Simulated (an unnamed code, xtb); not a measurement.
## Ranking isomers of CH3Al2Br

3 gas-phase structures of CH3Al2Br, found in a search over its isomers (lower ones may exist). Each was relaxed with GFN2-xTB:

A. `[Br][Al]1[CH2][AlH]1`, a singlet
B. a singlet given by its coordinates
C. a singlet given by its coordinates

B (Å):

```xyz
7

C    -1.1214    0.7788   -0.8659
Al   -1.9247    1.5162   -2.5598
Al   -0.1162    2.4873   -0.8358
Br   -3.6248    3.0130   -2.4681
H    -1.7838    0.9919   -4.0155
H    -0.5379   -0.1373   -1.0714
H    -1.9089    0.4914   -0.1479
```

Close contacts (Å): C1–Al2 2.01, C1–Al3 1.98, Al2–Al3 2.68, Al2–Br4 2.27, C1–H6 1.11, C1–H7 1.10, Al2–H5 1.55.

C (Å):

```yaml
atoms:
  - { symbol: C, position_ang: [-0.0718, 0.5269, 1.5126] }
  - { symbol: Al, position_ang: [-0.7046, -1.2649, 1.2005] }
  - { symbol: Al, position_ang: [0.1057, 0.7641, -0.3903] }
  - { symbol: Br, position_ang: [0.3875, -1.6301, -1.0056] }
  - { symbol: H, position_ang: [0.3010, 1.3728, -1.8157] }
  - { symbol: H, position_ang: [-1.3208, -2.6904, 1.3722] }
  - { symbol: H, position_ang: [-0.7145, 1.2221, 2.0726] }
```

Close contacts (Å): C1–Al2 1.93, C1–Al3 1.93, Al2–Al3 2.70, Al2–Br4 2.49, Al3–Br4 2.49, C1–H7 1.10, Al2–H6 1.56, Al3–H5 1.56.

Task: Estimate their order in r2SCAN-D4/def2-SVP energy at these geometries, lowest first.

Result: Calculated order at r2SCAN-D4/def2-SVP: B (0.0), C (31.4), A (52.4) kJ/mol.

Energies above the lowest of each column, in kJ/mol:

```csv
structure,GFN2-xTB,HF/STO-3G,r2SCAN-D4/def2-SVP
B,19.9,0.0,0.0
C,0.0,141.9,31.4
A,22.4,218.2,52.4
```

r2SCAN-D4/def2-SVP puts B lowest; GFN2-xTB picks C. Some further structures that were screened fall inside this span and aren't listed. No reliable frequencies are at hand for these structures.

Programs: unnamed code, xtb 6.7.1.

Wall-clock times with 7 atoms in the input: unnamed code (15 runs), 0.22 to 71 s each. They ran on one thread of Intel Xeon 6975P-C (Granite Rapids). The hosts were shared, and the unnamed code was a development build.
